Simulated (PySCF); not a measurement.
Intended: HNaO (SMILES [OH][Na]), singlet, geometry from GFN2-xTB (such geometries of metal compounds can be far from the true shape), PySCF with B3LYP/def2-SVP.

Here is a job for PySCF.
```python
from pyscf import gto, scf, dft

mol = gto.M(
    atom='''
Na   -0.60708701   -0.34567032   -0.49916222
O     0.68596288    0.34473088    0.56471073
H     1.19025406    1.04452643    0.97309857
''',
    basis='def2-svp',
    verbose=4,
)

mf = dft.RKS(mol)
mf.xc = 'b3lyp'
mf.max_cycle = 3
mf.kernel()
```

The log (banner, timings and long lists left out):

```
number of shells = 16
number of NR pGTOs = 64
number of NR cGTOs = 34
basis = def2-svp
ecp = {}

******** <class 'pyscf.dft.rks.RKS'> ********
method = RKS
initial guess = minao
damping factor = 0
level_shift factor = 0
DIIS = <class 'pyscf.scf.diis.CDIIS'>
diis_start_cycle = 1
diis_space = 8
diis_damp = 0
SCF conv_tol = 1e-09
SCF conv_tol_grad = None
SCF max_cycles = 3
direct_scf = True
direct_scf_tol = 1e-13
XC library pyscf.dft.libxc version 7.1.2
    S. Lehtola, C. Steigemann, M. J. T. Oliveira, and M. A. L. Marques,  SoftwareX 7, 1–5 (2018)
XC functionals = b3lyp
    P. J. Stephens, F. J. Devlin, C. F. Chabalowski, and M. J. Frisch,  J. Phys. Chem. 98, 11623 (1994)
radial grids:
    Treutler-Ahlrichs [JCP 102, 346 (1995); DOI:10.1063/1.469408] (M4) radial grids

becke partition: Becke, JCP 88, 2547 (1988); DOI:10.1063/1.454033
pruning grids: <function nwchem_prune>
grids dens level: 3
symmetrized grids: False
atomic radii adjust function: <function treutler_atomic_radii_adjust>
small_rho_cutoff = 0
Set gradient conv threshold to 3.16228e-05
Initial guess from minao.
tot grids = 41992
init E= -237.898676124848
  HOMO = -0.446404649486947  LUMO = -0.086665388903119  gap/eV = 9.78900
cycle= 1 E= -237.793254537022  delta_E= 0.105  |g|= 1.02  |ddm|= 1.34
  HOMO = 0.0290164703563782  LUMO = 0.0312220586975532  gap/eV = 0.06002
cycle= 2 E= -233.714205627415  delta_E= 4.08  |g|= 2.98  |ddm|= 3.88
  HOMO = -0.314671465308088  LUMO = -0.0443647261312341  gap/eV = 7.35542
cycle= 3 E= -237.974561839645  delta_E= -4.26  |g|= 0.326  |ddm|= 3.67
SCF not converged.
SCF energy = -237.974561839645
```

Q: Find the mistake and give the fix.

A: max_cycle is too small for the SCF. The run doesn't converge: `SCF not converged.`. Mend: leave the default of 50.
```diff
 mf.xc = 'b3lyp'
-mf.max_cycle = 3
 mf.kernel()
```
The mended run converges to -238.00793 Eh.
